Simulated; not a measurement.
`C=C/C=C/C=C/C=C/C=C/C=C`. The state is a singlet with charge 0. Geometry r2SCAN-D4/def2-SVP.

```xyz
26

C    -0.592   -5.861    3.375
C    -0.358   -4.535    3.266
C    -0.407   -3.796    2.032
C    -0.169   -2.454    1.931
C    -0.216   -1.715    0.709
C     0.023   -0.369    0.610
C    -0.023    0.369   -0.609
C     0.216    1.715   -0.709
C     0.169    2.454   -1.930
C     0.407    3.796   -2.032
C     0.358    4.535   -3.267
C     0.593    5.861   -3.375
H    -0.839   -6.466    2.495
H    -0.544   -6.375    4.338
H    -0.113   -3.960    4.170
H    -0.651   -4.359    1.120
H     0.075   -1.895    2.845
H    -0.460   -2.272   -0.206
H     0.267    0.188    1.525
H    -0.268   -0.187   -1.525
H     0.461    2.272    0.206
H    -0.076    1.895   -2.844
H     0.652    4.358   -1.121
H     0.112    3.960   -4.170
H     0.543    6.375   -4.338
H     0.841    6.465   -2.495
```

The restricted singlet is unstable towards broken spin symmetry in Hartree–Fock (as tested in another run); at HF/STO-3G this wasn't settled. The restricted singlet is unstable towards broken spin symmetry at other levels; at PBE-D4/def2-SVP, r2SCAN-D4/def2-TZVP, r2SCANh-D4/def2-TZVP, PBE0-D4/def2-SVP this wasn't settled.

Q: Estimate the orbital energies around the gap (eV) with HF/STO-3G, PBE-D4/def2-SVP, r2SCAN-D4/def2-TZVP, r2SCANh-D4/def2-TZVP, PBE0-D4/def2-SVP.

A: 
| orbital | HF/STO-3G | PBE-D4/def2-SVP | r2SCAN-D4/def2-TZVP | r2SCANh-D4/def2-TZVP | PBE0-D4/def2-SVP |
| --- | --- | --- | --- | --- | --- |
| HOMO−9 | -12.58 | -8.80 | -9.23 | -9.79 | -10.37 |
| HOMO−8 | -12.28 | -8.76 | -9.17 | -9.68 | -10.19 |
| HOMO−7 | -12.02 | -8.54 | -8.96 | -9.50 | -10.07 |
| HOMO−6 | -11.89 | -8.37 | -8.77 | -9.31 | -9.88 |
| HOMO−5 | -11.81 | -8.36 | -8.74 | -9.25 | -9.83 |
| HOMO−4 | -11.23 | -8.32 | -8.70 | -9.24 | -9.73 |
| HOMO−3 | -10.15 | -7.73 | -8.07 | -8.54 | -9.01 |
| HOMO−2 | -8.66 | -6.89 | -7.18 | -7.59 | -8.02 |
| HOMO−1 | -6.80 | -5.85 | -6.08 | -6.43 | -6.79 |
| HOMO | -4.75 | -4.66 | -4.83 | -5.08 | -5.37 |
| LUMO | 3.96 | -2.89 | -2.92 | -2.68 | -2.27 |
| LUMO+1 | 6.28 | -1.54 | -1.48 | -1.16 | -0.67 |
| LUMO+2 | 8.57 | -0.27 | -0.16 | 0.23 | 0.80 |
| LUMO+3 | 10.55 | 0.72 | 0.77 | 1.18 | 1.71 |
| LUMO+4 | 12.06 | 0.85 | 1.10 | 1.36 | 1.91 |
| LUMO+5 | 13.01 | 1.26 | 1.12 | 1.45 | 2.14 |

Time and hardware: 5 timed runs behind this (inputs of 26 atoms) needed 0.5 to 25 s of wall time each (median 7 s), on 4 threads of Arm Neoverse V2. Of these: PBE-D4/def2-SVP single point, 4 s; PBE0-D4/def2-SVP single point, 7 s; r2SCAN-D4/def2-TZVP single point, 15 s; r2SCANh-D4/def2-TZVP single point, 25 s. Launch command: `dft run in.yaml --threads 4 --pin off --events-out ev --progress --plain --max-ram 6963MiB`. Each time covers all that its run computed. The hosts were shared, and the program was a development build.
